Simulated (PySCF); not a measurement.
H₄MgOSi (SMILES [MgH][O][SiH3]), singlet, at a GFN2-xTB geometry (such geometries of metal compounds can be far from the true shape).

The PySCF input:
```python
from pyscf import gto, scf, dft
from pyscf.prop import polarizability

mol = gto.M(
    atom='''
Mg   -1.49001871   -0.76521879    0.82490882
H    -2.71892048   -1.39056401    1.52453286
O    -0.08990263   -0.04679003    0.04770439
Si    1.18767481    0.60986861   -0.65778288
H     1.20615474    0.19749955   -2.07644804
H     2.40389032    0.13223998    0.03180913
H     1.08087363    2.07960957   -0.55147454
''',
    basis='cc-pvdz',
    verbose=4,
)

mf = dft.RKS(mol)
mf.xc = 'b3lyp'
mf.kernel()
alpha = mf.Polarizability().polarizability()[2, 2]
print('alpha_zz =', alpha)
```

Question: Predict the HOMO-LUMO gap from B3LYP/cc-pVDZ, polarisability in PySCF.

Answer: 6.75 eV

Question: What total energy does B3LYP/cc-pVDZ, polarisability give?

Answer: -567.289387 Ha

Question: Estimate the nuclear repulsion energy that B3LYP/cc-pVDZ, polarisability returns for this input.

Answer: 125.1120 Eh

Question: What dipole moment does B3LYP/cc-pVDZ, polarisability give?

Answer: 1.11 D

Question: Give the Mulliken (on the basis functions themselves) charges in atom order at the level B3LYP/cc-pVDZ, polarisability.

Answer: Mg1 0.66, H2 -0.15, O3 -0.65, Si4 0.50, H5 -0.12, H6 -0.12, H7 -0.12

Question: Give the HOMO energy at the level B3LYP/cc-pVDZ, polarisability.

Answer: -7.59 eV
